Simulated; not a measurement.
Rn I, 86 electrons, occupied as [Hg] 6p5 7f1 (not the ground configuration).

All-electron calculation, Dirac Kohn-Sham, PBE, spin-unpolarised, spherical densities, finite nucleus; open shells fill j = l - 1/2 first; Fermi nuclear charge, rms radius 5.6915 fm. Program: a radial shooting solver on a logarithmic mesh with Libxc functionals.

Energy parts (hartree):
part                       energy
total                 -23611.6134
kinetic                27969.6937
electron-nucleus      -60126.4371
Hartree                 8969.1199
exchange-correlation    -423.9900

Orbitals (lengths in bohr, moments of r in powers of bohr; <r^-3> diverges for s and p1/2; r(90%) holds 90 % of the orbital's charge):
orbital  occ.  eigenvalue (hartree)    <r^-3>  r(90%)       <r^4>  small-component weight
1s1/2       2             -3614.788         -  0.0277   2.787e-07                1.09e-01
2s1/2       2             -657.8975         -  0.0985  0.00003909                2.53e-02
2p1/2       2             -633.3485         -  0.0857  0.00002275                2.55e-02
2p3/2       4             -532.2720     27700  0.0982  0.00003891                2.21e-02
3s1/2       2             -161.5492         -   0.240    0.001400                8.60e-03
3p1/2       2             -150.3296         -   0.231    0.001201                8.56e-03
3p3/2       4             -127.4693      6674   0.255    0.001780                7.57e-03
3d3/2       4             -109.1255      1178   0.229    0.001149                7.46e-03
3d5/2       6             -104.3388     940.5   0.236    0.001290                7.20e-03
4s1/2       2             -38.73167         -   0.511     0.02968                3.03e-03
4p1/2       2             -33.77064         -   0.517     0.03081                2.93e-03
4p3/2       4             -28.02482      1689   0.566     0.04452                2.55e-03
4d3/2       4             -19.96462     274.6   0.583     0.04927                2.34e-03
4d5/2       6             -18.89398     213.7   0.599     0.05479                2.25e-03
4f5/2       6              -8.37389     49.65   0.635     0.07013                1.90e-03
4f7/2       8              -8.11515     46.83   0.644     0.07408                1.86e-03
5s1/2       2              -7.67157         -    1.09      0.6244                8.82e-04
5p1/2       2              -5.87228         -    1.16      0.7967                7.93e-04
5p3/2       4              -4.67166     349.7    1.28       1.186                6.69e-04
5d3/2       4              -2.08777     42.60    1.56       2.595                4.82e-04
5d5/2       6              -1.92520     32.52    1.62       2.970                4.55e-04
6s1/2       2              -1.08396         -    2.65       21.52                1.73e-04
6p1/2       2              -0.65385         -    3.15       42.86                1.24e-04
6p3/2       3              -0.50937     40.23    3.59       71.67                9.55e-05
7f5/2       1              -0.01057  0.001365    59.0     5856000                6.10e-07

The highest occupied level is 7f5/2 at -0.288 eV. The electron density at the nucleus is 3.76e+06 e/bohr^3. The density falls to 0.001 e/bohr^3 at r = 4.27 bohr. Summed over all electrons, <r^2> = 2172 bohr^2, which gives a Langevin (diamagnetic) susceptibility term of -1.72e+03 x 10^-6 cm^3/mol.

Empty levels of this run are not shown, since the potential may be unsettled where no density lies.

Run time: the run behind this took 0.41 s of wall time on one thread (processor not recorded).
